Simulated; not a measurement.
Reaction (formal exchange of groups at the Al–Si bond): `C=[N][AlH][SiH3]` + `CCC(O)S` → `C=[N][AlH][CH2]C` + `OC([SiH3])S`

Computed with an electronic-structure code on PBE0-D4/def2-TZVP structures; ΔE is electronic, products minus reactants. CCSD(T)/CBS adds triple-zeta CCSD(T) − MP2 to the extrapolated MP2 energy (def2 sets, frozen cores). DFT in def2-TZVPP. B3LYP here is the variant with VWN-RPA as its local correlation; programs differ in this. Each species was taken in one conformer, which may not be the lowest.

```tsv
level	ΔE (kJ/mol)	difference from CCSD(T)/CBS
PBE-D4	33.4	6.0
r2SCAN-D4	30.0	2.6
PBE0-D4	34.1	6.7
B3LYP-D4	24.3	-3.1
ωB97X-V	28.5	1.1
ωB97M-V	19.1	-8.3
B2PLYP	24.2	-3.2
PBE	33.6	6.2
r2SCAN	29.8	2.4
PBE0	34.2	6.8
B3LYP	24.9	-2.5
HF/def2-TZVPP	29.2	1.8
MP2/def2-TZVPP	22.8	-4.6
SCS-MP2/def2-TZVPP	23.4	-4.0
CCSD/def2-TZVPP	30.1	2.7
CCSD(T)/def2-TZVPP	30.6	3.2
HF/def2-QZVPP	27.9	0.5
MP2/def2-QZVPP	20.5	-6.9
SCS-MP2/def2-QZVPP	21.3	-6.1
HF/CBS(def2)	27.7	0.3
MP2/CBS(def2)	19.6	-7.8
CCSD/CBS(def2)	26.9	-0.5
CCSD(T)/CBS	27.4	0
```

Largest T1 diagnostic among the species: 0.015.

CCSD(T)/CBS has its own doubt, a few kJ/mol and more with outer-core shells, so smaller differences from it don't rank the levels.

Wall-clock times of runs on species here (10 to 13 atoms): PBE-D4/def2-TZVPP single point (4 runs), 2.6 to 3.7 s each; PBE0-D4/def2-TZVP vibrational analysis (3 runs), 2.1 to 3.2 min each. They ran on 2 to 4 threads of various Arm Neoverse and Intel Xeon processors. The hosts were shared, so the times are rough. The program was a development build.
